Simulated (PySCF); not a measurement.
Someone meant to run CAMB3LYP/def2-SVP run with PySCF on BiF3 (SMILES [F][Bi]([F])[F]), singlet, at a GFN2-xTB geometry (such geometries of metal compounds can be far from the true shape) (core potentials on Bi).

The PySCF input:
```python
from pyscf import gto, scf, dft

mol = gto.M(
    atom='''
Bi    0.00529316   -0.00440342    0.27294412
F    -1.34602249   -1.02743430   -0.83005684
F    -0.25249090    1.68540467   -0.80749712
F     1.54969870   -0.61736102   -0.87959733
''',
    basis='def2-svp',
    ecp={'Bi': 'def2-svp'},
    verbose=4,
)

mf = dft.RKS(mol)
mf.xc = 'camb3lyp'
mf.omega = 0.6236
mf.kernel()
```

The log (banner, timings and long lists left out):

```
PySCF version 2.14.0

[INPUT] verbose = 4
[INPUT] num. atoms = 4
[INPUT] num. electrons = 50
[INPUT] charge = 0
[INPUT] spin (= nelec alpha-beta = 2S) = 0
[INPUT] symmetry False subgroup None
[INPUT] Mole.unit = angstrom
[INPUT] Symbol           X                Y                Z      unit          X                Y                Z       unit  Magmom
[INPUT]  1 Bi     0.005293160000  -0.004403420000   0.272944120000 AA    0.010002622734  -0.008321257811   0.515789634110 Bohr   0.0
[INPUT]  2 F     -1.346022490000  -1.027434300000  -0.830056840000 AA   -2.543613863605  -1.941569437984  -1.568580095422 Bohr   0.0
[INPUT]  3 F     -0.252490900000   1.685404670000  -0.807497120000 AA   -0.477138649945   3.184953235363  -1.525948403175 Bohr   0.0
[INPUT]  4 F      1.549698700000  -0.617361020000  -0.879597330000 AA    2.928506118595  -1.166643247782  -1.662198053599 Bohr   0.0

nuclear repulsion = 206.468341945707
number of shells = 28
number of NR pGTOs = 133
number of NR cGTOs = 68
basis = def2-svp
ecp = {'Bi': 'def2-svp'}

******** <class 'pyscf.dft.rks.RKS'> ********
method = RKS
initial guess = minao
damping factor = 0
level_shift factor = 0
DIIS = <class 'pyscf.scf.diis.CDIIS'>
diis_start_cycle = 1
diis_space = 8
diis_damp = 0
SCF conv_tol = 1e-09
SCF conv_tol_grad = None
SCF max_cycles = 50
direct_scf = True
direct_scf_tol = 1e-13
XC library pyscf.dft.libxc version 7.1.2
    S. Lehtola, C. Steigemann, M. J. T. Oliveira, and M. A. L. Marques,  SoftwareX 7, 1–5 (2018)
XC functionals = camb3lyp
    T. Yanai, D. P. Tew, and N. C. Handy,  Chem. Phys. Lett. 393, 51 (2004)
radial grids:
    Treutler-Ahlrichs [JCP 102, 346 (1995); DOI:10.1063/1.469408] (M4) radial grids

becke partition: Becke, JCP 88, 2547 (1988); DOI:10.1063/1.454033
pruning grids: <function nwchem_prune>
grids dens level: 3
symmetrized grids: False
atomic radii adjust function: <function treutler_atomic_radii_adjust>
small_rho_cutoff = 0
Set gradient conv threshold to 3.16228e-05
Initial guess from minao.
tot grids = 66232
init E= -486.821762195022
  HOMO = -0.960410082059784  LUMO = -0.667417680423294  gap/eV = 7.97273
cycle= 1 E= -513.47755851971  delta_E= -26.7  |g|= 1.37  |ddm|= 12.8
  HOMO = -0.327015641014487  LUMO = 0.0541869951194597  gap/eV = 10.37305
cycle= 2 E= -513.803597665998  delta_E= -0.326  |g|= 0.581  |ddm|= 3.43
  HOMO = -0.4326852486885  LUMO = -0.023878345331573  gap/eV = 11.12420
cycle= 3 E= -513.854971121446  delta_E= -0.0514  |g|= 0.0619  |ddm|= 0.759
  HOMO = -0.429260275647465  LUMO = -0.0263613526261782  gap/eV = 10.96344
cycle= 4 E= -513.85527688589  delta_E= -0.000306  |g|= 0.048  |ddm|= 0.0769
  HOMO = -0.432813227601716  LUMO = -0.0261977348796  gap/eV = 11.06457
cycle= 5 E= -513.855672435563  delta_E= -0.000396  |g|= 0.00284  |ddm|= 0.034
  HOMO = -0.433117953072959  LUMO = -0.0264164759567276  gap/eV = 11.06691
cycle= 6 E= -513.855675584363  delta_E= -3.15e-06  |g|= 0.000459  |ddm|= 0.00529
  HOMO = -0.433169187691288  LUMO = -0.0264366647274741  gap/eV = 11.06776
cycle= 7 E= -513.855675757893  delta_E= -1.74e-07  |g|= 6.19e-05  |ddm|= 0.0015
  HOMO = -0.433171712289845  LUMO = -0.0264372842312031  gap/eV = 11.06781
cycle= 8 E= -513.855675761937  delta_E= -4.04e-09  |g|= 1.23e-05  |ddm|= 0.000193
  HOMO = -0.433173009913627  LUMO = -0.0264378264623517  gap/eV = 11.06783
cycle= 9 E= -513.855675762041  delta_E= -1.04e-10  |g|= 3.95e-06  |ddm|= 3.01e-05
  HOMO = -0.433173151050216  LUMO = -0.0264377994625136  gap/eV = 11.06783
Extra cycle  E= -513.855675762041  delta_E=    0  |g|= 4.8e-06  |ddm|= 6.76e-06
converged SCF energy = -513.855675762041
```

What went wrong, and how is it mended?

Omega was given in inverse ångström, but PySCF reads inverse bohr. The run ends without an error, but with the wrong result: -513.85568 Eh against -513.88213 Eh for the correct input (16.60 kcal/mol). Mend: drop the line or give bohr^-1.
```diff
 mf.xc = 'camb3lyp'
-mf.omega = 0.6236
 mf.kernel()
```
